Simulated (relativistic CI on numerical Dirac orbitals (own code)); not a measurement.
# Cm25+: q coefficients and field-shift factors

Computed by Dirac-Coulomb-Breit CI, orbitals from a KLI potential per configuration, derivatives by finite differences, unscaled Slater integrals, QED left out (own radial code, finite nucleus).

Configurations in the expansion (outside the closed core [Kr] 4d10 4f14): 5s2 5p6 5d3, 5s2 5p6 5d2 5f, 5s2 5p5 5d4, 5s2 5p6 5d 5f2, 5s2 5p6 5d2 6s, 5s 5p6 5d4, 5s2 5p6 5d2 6p, 5s2 5p6 5d 5f 6s. Levels of other configurations are missing.

With x = (α/α₀)² − 1 an excitation energy changes as ω = ω₀ + qx; K = 2q/ω₀ is the relative enhancement. Terms are leading LS components, so labels can repeat. The field-shift factor is F = δν/δ⟨r²⟩ for the transition from the lowest level.

Lowest level 5s2 5p6 5d3 4F_3/2.

```tsv
Level	ω₀ (cm⁻¹)	q (cm⁻¹)	K	F (GHz/fm²)
5s2 5p6 5d3 4F_5/2	97818	114500	2.34	15
5s2 5p6 5d3 4P_3/2	109503	111900	2.04	14.6
5s2 5p6 5d3 2G_7/2	119635	117400	1.96	15.6
5s2 5p6 5d3 4P_1/2	119993	113400	1.89	14.6
5s2 5p6 5d3 2H_9/2	121984	113700	1.86	16.1
5s2 5p6 5d3 2D_5/2	164215	123200	1.5	16.4
5s2 5p6 5d3 4F_7/2	214809	226700	2.11	30.4
5s2 5p6 5d3 4F_9/2	225300	230000	2.04	31.7
5s2 5p6 5d3 4P_3/2	231456	228800	1.98	29.4
5s2 5p6 5d3 2P_1/2	237459	229000	1.93	31.4
5s2 5p6 5d3 2D_5/2	241550	223200	1.85	27.6
5s2 5p6 5d3 2H_11/2	246757	228800	1.85	32.8
5s2 5p6 5d3 2D_5/2	257936	232800	1.81	29.8
5s2 5p6 5d3 2F_7/2	261636	227500	1.74	30.6
5s2 5p6 5d3 2D_3/2	296626	235600	1.59	34.2
5s2 5p6 5d3 2G_9/2	340436	343900	2.02	46.5
5s2 5p6 5d3 2D_3/2	365438	338800	1.85	45.2
5s2 5p6 5d3 2D_5/2	385959	339400	1.76	47.5
5s2 5p5 5d4 4P°_3/2	898839	53730	0.12	51.9
5s2 5p5 5d4 6D°_5/2	977714	169300	0.346	66.7
5s2 5p5 5d4 6D°_7/2	997596	176500	0.354	68.3
5s2 5p5 5d4 4P°_1/2	997937	170100	0.341	63.4
5s2 5p5 5d4 4F°_9/2	1001782	170500	0.34	68.7
```

At this charge energies of transitions that change n are usually good to better than 1 %, and those within a shell (Δn = 0) to a few per cent. Terms inside the open d or f shell come out 10 to 20 % too wide with unscaled integrals.
